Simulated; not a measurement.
Results of a calculation; reference values are marked as such.
Species: S V. Configuration: [Ne] 3s1.75 4f0.25 (fractional occupations, a model configuration). Level of theory: non-relativistic Kohn-Sham, MS2 meta-GGA, spin-polarised, spherical densities, point nucleus; open shells are filled with parallel spins first; meta-GGA in the generalised Kohn-Sham scheme (a radial shooting solver on a logarithmic mesh with Libxc functionals).

Radial electron density D(r) = 4 pi r^2 rho(r):

| r (bohr) | D(r) (e/bohr) | spin D(r) |
|---|---|---|
| 0.006853 | 1.271 | 0.00150 |
| 0.008923 | 2.016 | 0.00237 |
| 0.01162 | 3.137 | 0.00368 |
| 0.01513 | 4.754 | 0.00554 |
| 0.0197 | 6.968 | 0.00803 |
| 0.02565 | 9.776 | 0.0111 |
| 0.03314 | 12.87 | 0.0141 |
| 0.04315 | 15.91 | 0.0163 |
| 0.05618 | 17.97 | 0.0161 |
| 0.07316 | 18.18 | 0.0123 |
| 0.09526 | 16.30 | 0.00552 |
| 0.124 | 13.43 | 0.000402 |
| 0.1602 | 11.82 | 0.00510 |
| 0.2086 | 13.00 | 0.0253 |
| 0.2717 | 16.07 | 0.0512 |
| 0.3538 | 17.52 | 0.0551 |
| 0.4606 | 14.67 | 0.0235 |
| 0.5998 | 8.814 | -0.00295 |
| 0.7748 | 4.027 | 0.0442 |
| 1.009 | 2.037 | 0.157 |
| 1.314 | 1.665 | 0.228 |
| 1.711 | 1.118 | 0.177 |
| 2.228 | 0.4300 | 0.0978 |
| 2.877 | 0.1387 | 0.0819 |
| 3.747 | 0.08136 | 0.0778 |
| 4.879 | 0.04530 | 0.0452 |
| 6.353 | 0.01220 | 0.0122 |
| 8.272 | 0.001165 | 0.00116 |

D(r) has 2 maxima, at r = 0.0659, 0.343 bohr, and minima at 0.165 bohr, inside which lie 2.19 electrons.

Timing: the run behind this took 0.16 s of wall time on one thread of Arm Neoverse N1. The host was shared with other jobs, which can slow a run.
